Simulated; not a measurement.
## A geometry optimisation of CHBBrF with r2SCAN-D4/def2-SVP

The starting geometry of this gas-phase singlet was optimised with GFN2-xTB; its bonds are those of `F[BH-]=[C+]Br`.

| atom | x (Å) | y (Å) | z (Å) |
| --- | --- | --- | --- |
| C | 0.8413 | 0.5874 | -0.7536 |
| B | -0.5316 | 0.3487 | -0.6198 |
| Br | 2.5754 | 0.2414 | -0.9950 |
| F | -1.6132 | 1.0905 | -0.4222 |
| H | -0.5885 | -0.8357 | -0.7266 |

**Question.** Predict what it relaxes into with r2SCAN-D4/def2-SVP.

**Answer.** It rearranges to `FB=CBr`. Contacts that open: B2–H5 (1.19 → 2.25 Å). Contacts that close: C1–H5 (2.02 → 1.09 Å).

The energy falls by 1.60 eV over 21 steps:

| step | E − E(last) (eV) |
| --- | --- |
| 1 | 1.602 |
| 3 | 1.524 |
| 5 | 1.513 |
| 8 | 1.035 |
| 10 | 0.569 |
| 12 | 0.174 |
| 14 | 0.031 |
| 17 | 0.000 |
| 19 | 0.000 |
| 21 | 0.000 |

Final geometry (Å):

```xyz
5

C     0.3858   -0.1842   -0.8361
B    -0.6330    0.7167   -0.5391
Br    2.1467    0.5663   -0.7962
F    -1.5446    1.5766   -0.2604
H     0.3284   -1.2431   -1.0855
```

The end wasn't checked by frequencies. Run with an electronic-structure code, 69 s on 1 thread of Intel(R) Xeon(R) Processor @ 2.50GHz (Skylake/Cascade Lake), on a shared host.
